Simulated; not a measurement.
CH6ClFGe, closed shell: at the start structure of a reaction step.

in.yaml

```yaml
crystal:
  periodic: [false, false, false]
  atoms:
    - {symbol: Ge, position_ang: [-1.066624, -0.268480, -0.290510]}
    - {symbol: Cl, position_ang: [0.143167, -0.720755, -2.064470]}
    - {symbol: H, position_ang: [-2.116496, -1.386757, -0.259830]}
    - {symbol: H, position_ang: [-1.702717, 1.094405, -0.586832]}
    - {symbol: C, position_ang: [0.135982, -0.267193, 1.224314]}
    - {symbol: H, position_ang: [1.547233, 0.833063, -1.517631]}
    - {symbol: F, position_ang: [1.972959, 1.512929, -1.039839]}
    - {symbol: H, position_ang: [-0.423020, -0.041900, 2.134582]}
    - {symbol: H, position_ang: [0.604710, -1.245808, 1.326633]}
    - {symbol: H, position_ang: [0.904806, 0.490494, 1.073481]}
basis:
  gaussian: {orbitals: def2-TZVPP}
hamiltonian: {xc: {name: B2PLYP}}
```

Command:

```bash
dft run in.yaml --threads 8 --pin off --events-out ev --progress --plain --max-ram 19148MiB
```

The run's output:

```
Functional definition: B2PLYP
  name "B2PLYP"
  cite "Grimme, J. Chem. Phys. 124, 034108 (2006) doi:10.1063/1.2148954"
  cite "Becke, Phys. Rev. A 38, 3098 (1988) doi:10.1103/PhysRevA.38.3098"
  cite "Lee, Yang & Parr, Phys. Rev. B 37, 785 (1988) doi:10.1103/PhysRevB.37.785"
  parameter a = 0.53
  parameter c = 0.27
  exchange = (1 - a)*b88_x + a*exact_x
  correlation = (1 - c)*lyp_c + c*(mp2_os + mp2_ss)
1417 factors; integrals over basis functions are off by at most 1.1e-3 eV
mean field evaluation 1: about -72867.6911 eV, gradient 4.9e1 eV
mean field evaluation 2: about -72867.7622 eV, gradient 4.9e1 eV
mean field evaluation 4: about -72872.2049 eV, gradient 3.4e0 eV
mean field evaluation 8: about -72872.2279 eV, gradient 3.6e-1 eV
mean field evaluation 16: about -72872.2281 eV, gradient 1.1e-4 eV
mean field -72872.22813505 eV, -2678.0049893928 hartree, gradient 5.3e-6 eV, S^2 0.000000; 0 other end points of the search recorded, 0 dependent functions left out
16 core orbitals not correlated: weight in the atoms' cores, before any rotation towards them, 1.000 or more for the frozen orbitals, at most 0.000 for the correlated occupied ones
reference -72872.22830760 eV, -2678.0049957338 hartree; 19, 19 occupied and 201, 201 virtual orbitals, 1417 factors
second order -29.61479216 eV of doubles, -0.00000000 eV of singles
Total energy: -72880.22430148 eV, -2678.2988430891 hartree
```

The run took 3.1 s on 8 CPU threads of an Arm Neoverse V1 (shared host), with 0.61 GiB of host memory at its peak.
